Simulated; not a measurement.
Q: These are the eigenvalues of the occupied orbitals of an atom or ion with whole-number occupations (Ry). Method: scalar-relativistic Kohn-Sham, PBEsol, spin-polarised, spherical densities, point nucleus; computed with a radial shooting solver on a logarithmic mesh with Libxc functionals.

1s up: -7693.475
1s down: -7693.447
2s up: -1441.650
2s down: -1441.635
2p up: -1219.657
2p down: -1219.634
3s up: -382.4493
3s down: -382.4313
3p up: -320.0971
3p down: -320.0771
3d up: -262.5196
3d down: -262.5003
4s up: -118.1600
4s down: -118.1298
4p up: -97.67126
4p down: -97.63865
4d up: -75.87891
4d down: -75.84168
4f up: -52.33243
4f down: -52.29076
5s up: -48.04264
5s down: -47.87952
5p up: -41.19787
5p down: -41.01896
6p up: -23.12129

Which element is it, and in what charge state? The configuration may be excited. Open shells, if any, are filled with parallel spins first.

A: Z = 88, radium, charge +20: Ra20+ in [Kr] 4d10 4f14 5s2 5p5 6p1. The list shows which subshells hold electrons but not how many an open one holds; the 1s level, -3846.7 hartree, gives Z - s = 87.7 by -(Z - s)^2/2, which with screening and relativity narrows Z to a few neighbours, and the depths of the outer levels then fix element, charge and occupations together.

The run behind this needed 0.28 s (wall time) on one thread (processor not recorded).
